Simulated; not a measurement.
Starting geometry of a relaxation: ClH5O2Si2 (intended: SMILES O[Si](O)([SiH3])Cl), H8 moved onto Si2.

```xyz
10

O     -1.1509    -0.4492     1.3851
Si    -0.6158    -0.1132    -0.2107
O     -1.3585     1.3290    -0.7726
Si     1.6046     0.1361    -0.2161
Cl    -1.1366    -1.7051    -1.4672
H     -0.9037     0.3550     1.9076
H     -1.0217     1.4415    -1.6971
H      0.3757    -1.1406     0.1389
H      2.2352    -1.1033     0.2612
H      1.9717     1.2498     0.6708
```
Charge 0, spin multiplicity 1.

Question: Describe the outcome of relaxing it with PBE0/def2-TZVP, restricted as run.

Answer: After 30 energy evaluations the energy has fallen by 383.0 kJ/mol and the intended bonds are there. Against the start: No longer counted as bonds: Si2–H8 (1.47 → 3.17 Å). Newly counted as bonds: Si4–H8 (1.81 → 1.49 Å). The end point (C1): minimum.

Final geometry:
```xyz
10

O     -1.3938     0.1225     1.3646
Si    -0.6679    -0.0115    -0.0857
O     -1.0733     1.2925    -0.9910
Si     1.6201    -0.2652     0.2927
Cl    -1.3554    -1.6784    -1.1114
H     -2.3310     0.3304     1.3868
H     -1.1341     1.1716    -1.9402
H      1.8706    -1.4931     1.0900
H      2.3071    -0.3864    -1.0209
H      2.1576     0.9175     1.0149
```

Another start of this set ends 95.5 kJ/mol lower at this level (O[Si@@H](Cl)O[SiH3]; C1). Bonds are judged by distance (1.2 times the sum of covalent radii, 1.32 for bridging hydrogen, 1.5 where pieces are held stiffly; atoms across a flat four-ring of two O, N, S or halogen bridges, and doubly bridged s-block atoms, are not joined).
